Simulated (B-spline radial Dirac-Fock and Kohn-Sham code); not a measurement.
# Auger decay of the 3d3/2 hole in Fr⁺

System: Fr⁺, configuration [Xe] 4f14 5d10 6s2 6p6.

Level of theory: one-electron (LDA, Dirac) transition rates at Dirac-Fock energies; an atomic code on a B-spline grid. Kinetic energies are configuration averages from the vacuum level; the two-hole energies are estimated from single-hole states.

```tsv
transition	kinetic energy (eV)	width (meV)	share (%)
M4-M5O4	42.16	158	5.2
M4-N1N4	1324.6	96.4	3.1
M4-N2N4	1475.9	86.6	2.8
M4-N3N4	1640.5	170	5.5
M4-N1N6	1668.1	50.3	1.6
M4-N4N4	1878.5	157	5.1
M4-N4N5	1909.3	310	10.1
M4-N4N6	2225.6	188	6.1
M4-N4N7	2229.9	223	7.3
M4-N5N6	2254.2	218	7.1
M4-N4O3	2349.8	35.6	1.2
M4-N4O4	2436.4	43.5	1.4
M4-N4O5	2441.4	49.4	1.6
M4-N5O4	2467.2	35.1	1.1
M4-N6N6	2567.8	213	6.9
M4-N6N7	2574.3	612	20.0
```

The listed channels hold 86 % of the non-radiative rate. Summed by principal shells, of 3.07 eV in all: MNN 80.8 %, MNO 11.8 %, MMO 5.9 %, MOO 0.6 %, MNP 0.6 %, MMP 0.3 %.

Values without a named source are computed, but for edge energies of neutral atoms, which are taken from tables.
